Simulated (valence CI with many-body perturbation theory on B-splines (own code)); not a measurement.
**Energy levels of Mc⁷⁴⁺**

Computed by configuration interaction combined with many-body perturbation theory (CI+MBPT): five valence electrons over a frozen Dirac-Fock core [Kr], radial functions for each j: 7 s, 7 p, 8 d, 6 f, 4 g, 1 h, with the one-electron correlation potential Σ1 (screened to all orders), the two-electron term Σ2, the three-electron term Σ3, Breit, model QED; selected single and double excitations, second order for the rest, scaled by the run's own slope (own B-spline code, finite nucleus).

The last digits are not significant, and no measured levels were compared; by estimate large intervals hold to a few tenths of a per cent, small ones and those within an open d or f shell to about a per cent. Excitations out of the core, of the other parity, are not computed and may begin above about 266 eV (a cautious bound); beyond it only levels of the ground parity were kept, without lifetimes. The start configuration was taken from a lighter ion of the sequence.

Levels 1 to 28 of 28, with energies above the lowest level, (4d3/2^4 4d5/2) J=5/2. "Leading %" is the weight of the configuration and term that name the level; weights of strongly mixed levels are sums over their largest components and can fall short. In the jj column 3d3/2^4 stands for four electrons in 3d with j = 3/2. Lifetimes count E1, E2, E3, M1 and M2 decay at the calculated energies, and are blank where another channel may lead or the interval is too uncertain; long ones can be off by a factor of two.

```csv
No.,Configuration,Term,J,E (eV),Leading %,Second component,Leading jj,Lifetime
1,4d⁵,²D,5/2,0.00,29,21 % 4d⁵ ²F,4d3/2^4 4d5/2 (100 %),
2,4d⁵,⁶S,5/2,169.19,27,26 % 4d⁵ ⁴P,4d3/2^3 4d5/2^2 (99 %),14.4 ns
3,4d⁵,⁴G,7/2,177.05,28,26 % 4d⁵ ²F,4d3/2^3 4d5/2^2 (100 %),34.0 ns
4,4d⁵,²H,11/2,178.43,48,26 % 4d⁵ ⁴G,4d3/2^3 4d5/2^2 (100 %),
5,4d⁵,⁴D,3/2,178.59,36,24 % 4d⁵ ⁴P,4d3/2^3 4d5/2^2 (100 %),17.1 ns
6,4d⁵,²G,9/2,182.50,39,22 % 4d⁵ ⁴F,4d3/2^3 4d5/2^2 (100 %),13.0 μs
7,4d⁵,²D,5/2,185.56,44,22 % 4d⁵ ²F,4d3/2^3 4d5/2^2 (99 %),1.33 μs
8,4d⁵,²F,7/2,188.25,39,39 % 4d⁵ ²G,4d3/2^3 4d5/2^2 (100 %),858 ns
9,4d⁵,²S,1/2,189.65,38,28 % 4d⁵ ⁴P,4d3/2^3 4d5/2^2 (99 %),4.34 μs
10,4d⁵,²D,3/2,202.73,69,14 % 4d⁵ ⁴F,4d3/2^3 4d5/2^2 (99 %),353 ns
11,4d⁵,⁶S,5/2,345.22,41,25 % 4d⁵ ⁴G,4d3/2^2 4d5/2^3 (99 %),
12,4d⁵,⁴D,7/2,352.04,52,43 % 4d⁵ ⁴G,4d3/2^2 4d5/2^3 (100 %),
13,4d⁵,⁴G,11/2,352.65,52,48 % 4d⁵ ²I,4d3/2^2 4d5/2^3 (100 %),
14,4d⁵,⁴G,9/2,353.88,66,33 % 4d⁵ ²G,4d3/2^2 4d5/2^3 (100 %),
15,4d⁵,²I,13/2,356.70,100,,4d3/2^2 4d5/2^3 (100 %),
16,4d⁵,⁴D,1/2,357.40,80,20 % 4d⁵ ²S,4d3/2^2 4d5/2^3 (100 %),
17,4d⁵,⁴P,3/2,358.68,54,36 % 4d⁵ ⁴F,4d3/2^2 4d5/2^3 (100 %),
18,4d⁵,²F,5/2,359.13,42,34 % 4d⁵ ⁴D,4d3/2^2 4d5/2^3 (100 %),
19,4d⁵,²H,9/2,363.33,53,47 % 4d⁵ ⁴F,4d3/2^2 4d5/2^3 (100 %),
20,4d⁵,²G,7/2,364.92,61,36 % 4d⁵ ²F,4d3/2^2 4d5/2^3 (100 %),
21,4d⁵,²D,3/2,366.02,80,19 % 4d⁵ ⁴D,4d3/2^2 4d5/2^3 (99 %),
22,4d⁵,⁴F,5/2,366.20,66,26 % 4d⁵ ²D,4d3/2^2 4d5/2^3 (100 %),
23,4d⁵,⁴P,1/2,370.90,52,46 % 4d⁵ ²P,4d3/2^2 4d5/2^3 (98 %),
24,4d⁵,²G,7/2,371.32,50,30 % 4d⁵ ²F,4d3/2^2 4d5/2^3 (99 %),
25,4d⁵,²G,9/2,377.57,82,9 % 4d⁵ ²H,4d3/2^2 4d5/2^3 (100 %),
26,4d⁵,²P,3/2,387.80,74,23 % 4d⁵ ²D,4d3/2^2 4d5/2^3 (99 %),
27,4d⁵,²D,5/2,391.59,83,9 % 4d⁵ ²F,4d3/2^2 4d5/2^3 (99 %),
28,4d⁵,⁴P,5/2,530.04,31,24 % 4d⁵ ²F,4d3/2 4d5/2^4 (99 %),
```

The ionisation energy to 4d⁴ ³P0 of the next ion comes out as 5747.3 eV. All 28 levels together are meant to be complete up to 265.58 eV.

Run time: the run behind this took 2.5 min of wall time on one thread of Intel Xeon at 2.3 GHz. The host was shared with other jobs.
